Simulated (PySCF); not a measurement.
Isomers of C4H11NSi, from PySCF 2.14.0, PBE0-D3(BJ)/def2-SVP geometry optimisation, gas phase. One conformer each, no zero-point energy, no frequencies.

**Question.** Which isomer lies lowest at this level?
A. `[CH2:1]=[CH:2][CH2:3][N:4]([CH3:5])[SiH3:6]` with C1–C2–C3–N4 12°, C2–C3–N4–C5 79°: A = 4432, B = 1748, C = 1586 MHz, dipole 0.88 D
B. `[SiH3:1][N:2]1[CH2:3][CH2:4][CH2:5][CH2:6]1` with Si1–N2–C3–C4 165°, N2–C3–C4–C5 37°, C3–C4–C5–C6 -38°, C4–C5–C6–N2 25°: A = 6340, B = 1892, C = 1563 MHz, dipole 1.37 D
C. `[CH3:1][C@H:2]1[CH2:3][NH:4][SiH2:5][CH2:6]1` with C1–C2–C3–N4 167°, C2–C3–N4–Si5 -27°, C3–N4–Si5–C6 5°, N4–Si5–C6–C2 19°: A = 5352, B = 2202, C = 1683 MHz, dipole 0.96 D
D. `[CH3:1][CH2:2][CH2:3]/[CH:4]=[N:5]/[SiH3:6]` with C1–C2–C3–C4 65°, C2–C3–C4–N5 -124°: A = 6824, B = 1135, C = 1041 MHz, dipole 1.83 D

**Answer.** C. That is `C[C@H]1CN[SiH2]C1`, 12.5 kcal/mol below the next.

| SMILES | mapped SMILES | E (Eh) | relative (kcal/mol) | relative (kJ/mol) | dipole (D) |
| --- | --- | --- | --- | --- | --- |
| C[C@H]1CN[SiH2]C1 | [CH3:1][C@H:2]1[CH2:3][NH:4][SiH2:5][CH2:6]1 | -502.70297 | 0.0 | 0.0 | 0.96 |
| [SiH3]N1CCCC1 | [SiH3:1][N:2]1[CH2:3][CH2:4][CH2:5][CH2:6]1 | -502.68311 | 12.5 | 52.1 | 1.37 |
| CCC/C=N/[SiH3] | [CH3:1][CH2:2][CH2:3]/[CH:4]=[N:5]/[SiH3:6] | -502.66495 | 23.9 | 99.8 | 1.83 |
| C=CCN(C)[SiH3] | [CH2:1]=[CH:2][CH2:3][N:4]([CH3:5])[SiH3:6] | -502.64546 | 36.1 | 151.0 | 0.88 |

As drawn, the lowest has an N–H bond and an Si–C bond, which the highest lacks; the highest has a C=C bond outside aromatic rings, which the lowest lacks.

Timing: 4 timed runs behind this (PBE0-D3(BJ)/def2-SVP geometry optimisation; inputs of 17 atoms) took 40 s to 2.3 min of wall time each, on one thread (processor not recorded).
